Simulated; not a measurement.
Calculated with an electronic-structure code (gas phase, PBE0-D4/def2-TZVP geometries, no zero-point term in ΔE). CCSD(T)/CBS is the MP2 limit (def2-TZVPP, def2-QZVPP) plus CCSD(T) − MP2 in def2-TZVPP, frozen cores. DFT in def2-TZVPP. For Br, Ga, Mg outer-core shells are correlated without core-valence functions, which leaves a few kJ/mol of doubt a bond. Scalar relativity is left out up to krypton. Each species was taken in one conformer, which may not be the lowest.

`C[S][GaH][Cl]` + `[Cl][Mg][Br]` → `C[S][Ga]([Cl])[Cl]` + `[MgH][Br]`  (redistribution)

```csv
species,r2SCAN-D4 energy (Eh)
`C[S][GaH][Cl]`,-2823.79899
`[Cl][Mg][Br]`,-3234.53379
`C[S][Ga]([Cl])[Cl]`,-3283.44970
`[MgH][Br]`,-2774.85057
```

Problem. Work out ΔE.

Solution. ΔE = (-3283.44970) + (-2774.85057) − (-2823.79899) − (-3234.53379) = 0.03251 Eh = +0.88 eV. CCSD(T)/CBS gives +0.90 eV.

Largest T1 diagnostic among the species: 0.012.

The D4 term adds −0.05 eV with B3LYP and −0.03 eV with PBE0; it sums over pairs of atoms, weighted by their polarisabilities, and B3LYP, whose exchange is more repulsive, gets the larger term. In def2-TZVPP, CCSD(T) changes the Hartree–Fock value by −0.06 eV (the triples alone add −0.02 eV) and MP2 changes it by −0.04 eV. At CCSD(T), def2-SVP lies −0.05 eV from the extrapolated value and def2-TZVPP −0.09 eV.

B3LYP here is the variant with VWN-RPA as its local correlation; programs differ in this.

Wall times of runs on species here (3 to 8 atoms): CCSD(T)/def2-QZVPP single point, 2 s on one NVIDIA H100 GPU, with 2 threads; PBE0-D4/def2-TZVP vibrational analysis (4 runs), 14 s to 3 min each on 2 to 4 threads. They ran on AMD EPYC 7R13 or Arm Neoverse V1 (where recorded). Some hosts and some GPUs were shared, and the program was a development build.
